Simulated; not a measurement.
`BC(=C)S` + `C1CC1` → `BC1CC1` + `C=CS`  (formal exchange of groups at a B–C bond)

Gas-phase electronic energies from the program, PBE0-D4/def2-TZVP geometries. CCSD(T)/CBS is the MP2 limit (def2-TZVPP, def2-QZVPP) plus CCSD(T) − MP2 in def2-TZVPP, frozen cores. This one scheme is used for every species. Functionals use def2-TZVPP. Each species was taken in one conformer, which may not be the lowest.

`BC(=C)S`:

```xyz
9

B     0.322    0.763   -0.942
C    -0.087   -0.088    0.271
C    -0.104   -1.427    0.143
S    -0.530    0.649    1.809
H     0.612    0.200   -1.956
H     0.355    1.958   -0.890
H    -0.381   -2.102    0.948
H     0.169   -1.873   -0.805
H    -0.356    1.920    1.422
```

`C1CC1`:

```xyz
9

C     0.742    0.357    0.262
C    -0.198   -0.808    0.235
C    -0.545    0.451   -0.497
H     0.831    0.917    1.184
H     1.662    0.281   -0.304
H    -0.748   -1.039    1.138
H     0.083   -1.675   -0.350
H    -0.499    0.440   -1.579
H    -1.330    1.076   -0.091
```

`BC1CC1`:

Z-matrix (Å, degrees):
```
C
C 1 1.534
C 1 1.532 2 57.2
B 1 1.518 2 117.3 3 106.9
H 1 1.085 2 114.1 3 -104.2
H 2 1.082 1 117.2 3 -109.5
H 2 1.083 1 115.5 3 110.2
H 3 1.083 1 115.6 2 -110.1
H 3 1.082 1 117.2 2 109.6
H 4 1.201 1 118.6 2 -33.4
H 4 1.198 1 122.4 2 146.4
```

`C=CS`:

Cartesian coordinates in Å:
```
C 0.117 1.092 0.309
C 0.130 -0.127 -0.214
S -0.805 -1.464 0.422
H -0.483 1.345 1.176
H 0.720 1.878 -0.128
H 0.739 -0.354 -1.081
H -0.417 -2.371 -0.484
```

```tsv
level	ΔE (kJ/mol)
BLYP	-0.8
MP2/def2-SVP	1.2
CCSD(T)/def2-TZVPP	1.2
HF/CBS(def2)	2.1
```

(1) What does CCSD(T)/CBS give? (Estimate.)

Largest T1 diagnostic among the species: 0.012.

Answers

(1) The calculation gave: +0.1 kJ/mol. The listed levels differ from it by -0.9, 1.1, 1.1, 2.0 kJ/mol.

Leaving LDA and LC-ωPBE aside and taking each functional with its dispersion term where it has one, the values, not all of them listed here, spread over 3.5 kJ/mol, from r2SCAN-D4 to BHLYP-D4.

CCSD(T)/CBS has its own doubt, a few kJ/mol and more with outer-core shells, so smaller differences from it don't rank the levels.

Wall times of runs on species here (7 to 11 atoms): CCSD(T)/def2-SVP single point (4 runs), 0.5 to 3.8 s each on 2 to 4 threads; PBE0-D4/def2-TZVPP single point (4 runs), 0.75 to 3.2 s each on 2 to 4 threads; r2SCAN-D4/def2-TZVPP single point (4 runs), 1.1 to 6 s each on 2 to 4 threads; PBE0-D4/def2-TZVP relaxation (4 runs), 4.5 to 23 s each on 2 to 4 threads; CCSD(T)/def2-TZVPP single point (4 runs), 6 to 94 s each on 2 to 4 threads; CCSD(T)/def2-QZVPP single point, 5.6 min on 4 threads. They ran on various Arm Neoverse and Intel Xeon processors (where recorded). Some hosts were shared with other jobs. The program was a development build.
